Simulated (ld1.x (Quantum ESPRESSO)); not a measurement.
**chromium (Cr): ultrasoft pseudisation with LDA (PZ), scalar-relativistic reference atom.**

| Quantity | Value |
| --- | --- |
| Element | Cr (Z = 24) |
| Generator | ld1.x (Quantum ESPRESSO) 7.5 |
| Type | ultrasoft |
| Functional | LDA (PZ) |
| Relativity | scalar-relativistic |
| Frozen core | [Ne] |
| Valence charge | 14 |
| Reference configuration | 3s2 3p6 3d5 4s0.5 4p0.5 |
| Partial waves | 3s (bound): rcut 1.40, rcutus 1.60 bohr; 4s (bound): rcut 1.40, rcutus 1.60 bohr; 3p (bound): rcut 1.50, rcutus 1.70 bohr; 4p (bound): rcut 1.50, rcutus 1.70 bohr; 3d (bound): rcut 1.95, rcutus 2.25 bohr; 3d channel at 0.1 Ry: rcut 1.95, rcutus 2.25 bohr |
| Local potential | all-electron potential smoothed inside 1.95 bohr (lloc = -1) |
| Core correction | a·sin(br)/r model core, default radius (core density twice the valence density) |
| Augmentation charge | built from norm-conserving waves at rcut, not smoothed further |

(1) Does the generator finish with these settings?

## Answers

(1) No. ld1.x (Quantum ESPRESSO) 7.5 stopped with "find_q: problem finding q": no Bessel wave vectors were found that match the logarithmic derivative at the chosen radius.

The calculation behind this lasted 0.1 s of wall time on one thread (processor not recorded).
